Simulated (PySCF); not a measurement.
Geometries of 2 isomers of C2H4O2Si, from PySCF 2.14.0, PBE0-D3(BJ)/def2-SVP geometry optimisation, gas phase. One conformer each, no zero-point energy, no frequencies.

Problem. Which is lower in electronic energy at this level?
A.
```xyz
9
angstrom
C      2.275   -0.147   -0.128
C      1.061   -0.153   -0.228
Si    -0.777   -0.145   -0.340
O     -1.334    1.409   -0.325
O     -1.337   -1.046    0.934
H      3.348   -0.144   -0.049
H     -1.262   -0.719   -1.610
H     -1.045    1.976    0.395
H     -0.691   -1.264    1.611
```
B.
```xyz
9
angstrom
O     -1.682   -1.331    0.917
C     -1.378   -0.734   -0.084
Si    -0.108    0.726   -0.008
C      1.620   -0.150    0.033
O      2.371   -0.157   -0.908
H     -1.790   -1.052   -1.082
H     -0.198    1.607   -1.206
H     -0.329    1.457    1.273
H      1.890   -0.697    0.979
```

Solution. A. That is `C#C[SiH](O)O`, 51.9 kcal/mol below the other.

```tsv
SMILES	atoms numbered as above	E (Eh)	relative (kcal/mol)	relative (kJ/mol)	dipole (D)
C#C[SiH](O)O	[CH:1]#[C:2][SiH:3]([OH:4])[OH:5]	-517.94437	0.0	0.0	3.05
O=C[SiH2]C=O	[O:1]=[CH:2][SiH2:3][CH:4]=[O:5]	-517.86174	51.9	216.9	1.36
```

As drawn, the lower has a C≡C bond, an O–H bond and an Si–O bond, which the higher lacks; the higher has a C=O bond, which the lower lacks.

Run times: of two timed runs behind this (PBE0-D3(BJ)/def2-SVP geometry optimisation; inputs of 9 atoms), the shorter took 12 s of wall time and the longer 49 s, on one thread (processor not recorded).
